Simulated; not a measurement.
**One molecule, several partners**

SiH₄O (SMILES [SiH3]O) beside different partners, each pair relaxed from a docking trial to one local arrangement, named by its closest contact against the van der Waals radii; a more strongly bound one may exist. Pairs that react, share a proton or have a doubtful reference are left out. Counterpoise interaction energies from the frozen fragments; negative means bound. Gas-phase electronic energies, without zero-point energy, by CCSD(T) at an estimated basis limit (MP2 extrapolated from triple and quadruple zeta, plus CCSD(T) − MP2 in triple zeta); the program, def2-TZVPPD and QZVPPD, frozen cores, on PBE0-D4/def2-TZVP structures. Extrapolation: Hartree–Fock as exp(−7.88 √X), correlation as X^−2.97.

| partner | closest contact, atom of SiH₄O first (Å) | Hartree–Fock limit (kJ/mol) | interaction energy (kJ/mol) |
| --- | --- | --- | --- |
| CH₄ | O···H 2.62 | 1.5 | -3.4 |
| HF | O···H 1.68 | -29.4 | ? |
| H₂ | Si···H 3.49 | 0.8 | -1.4 |
| CF₄ (SMILES FC(F)(F)F) | Si···F 3.49 | 0.4 | -6.0 |
| NH₄⁺ | O···H 1.55 | -84.1 | -95.9 |
| CH₂O (SMILES C=O) | Si···O 2.86 | -1.3 | -13.7 |

(1) What is the interaction energy with HF? (Judge from chemistry; the value comes from the calculation.)

The T1 diagnostic stays at or below 0.016.

For scale, one of the runs: CCSD(T)/def2-TZVPPD, 353 basis functions, launched by `dft run in.yaml --threads 2 --pin off --events-out ev --progress --plain --max-ram 22528MiB --backend cuda --devices 0, --max-vram 18GiB`. Hardware: 2 CPU threads of an AMD EPYC 7R13 and a share of one NVIDIA H100, shared host. Wall time 19 s; peak host memory 0.86 GiB.

## Answers

(1) By the calculation: -34.6 kJ/mol. It counts from the two fragments frozen as in the pair.
